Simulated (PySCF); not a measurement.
**A series of derivatives of CC(F)[SiH2]C=O**

Parent skeleton `[CH3:1][CH:2]([F:3])[SiH2:4][CH:5]=[O:6]`; one hydrogen on atom 4 is replaced by X. Hydrogens on one atom are averaged.

Calculated, not measured (PySCF 2.14.0 with density-fitted response routines): coordinates at the GFN2-xTB level, σ from GIAO-PBE0/pcSseg-1. One conformer, rapidly exchanging positions averaged, relativity neglected, isolated molecule.

Shifts are taken against calculated references (same method and geometry level): TMS for 13C (σref 186.93), 29Si (σref 349.16), 1H (σref 31.72); 19F (σref 170.95) against CFCl3; 17O (σref 336.08) vs H2O.

Task: Order these by the shift of C5, most shielded first.
A. X = isopropenyl
B. X = OC2H5
C. X = ethynyl
D. X = COOH
E. X = C2H5

Result: D (239.8 ppm), C (242.7 ppm), A (248.5 ppm), E (250.5 ppm), B (254.6 ppm).

Task: Order these by the shift of F3, most shielded first.
A. X = COCH3
B. X = COOH
C. X = OC2H5
D. X = F
E. X = isopropenyl
F. X = OSiH3

Result: F (-258.6 ppm), C (-254.8 ppm), E (-252.9 ppm), D (-249.4 ppm), A (-247.2 ppm), B (-245.6 ppm).

Task: Order these by the shift of H(Si4), most shielded first.
A. X = OCH3
B. X = isopropenyl
C. X = C2H5
D. X = OSiH3

Result: B (4.26 ppm), C (4.54 ppm), A (4.80 ppm), D (5.03 ppm).

Unscaled 19F shifts against computed CFCl3 carry errors that often reach 10 to 50 ppm. Unscaled 17O shifts of doubly bonded oxygen tend to come out too high, by tens of ppm or more. Experimental scales use liquid or dissolved standards, which lie at an offset from isolated H2O (liquid H2O: subtract about 36 ppm).

Timing: 9 timed runs behind this (PBE0/pcSseg-1 NMR shielding; inputs of 13 to 20 atoms) took 28 to 80 s of wall time each (median 53 s), on one thread of Arm Neoverse N1 or Arm Neoverse V1. The hosts were shared, so the times are rough.
